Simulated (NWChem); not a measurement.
|  | SMILES | formula | geometry optimised at |
|---|---|---|---|
| A | [NH]=[Mo](=[O])([OH])[F] | MoNH2O2F | PBE0/def2-SVP |
| B | n1n[nH]c2ccccc12 | C6H5N3 | PBE0/def2-SVP |
| C | [Cl][TiH3] | TiH3Cl | PBE-D3(BJ)/def2-SVP |
| D | CCSCC | C4H10S | PBE0/def2-SVP |

Problem. Rank by dipole moment, lowest first, as NWChem gives it at B3LYP/def2-SVP; def2 core potentials past Kr. Flexible species stand in one conformer each, which need not be the lowest.

Solution. C (0.51 D), D (1.46 D), A (3.21 D), B (3.94 D)
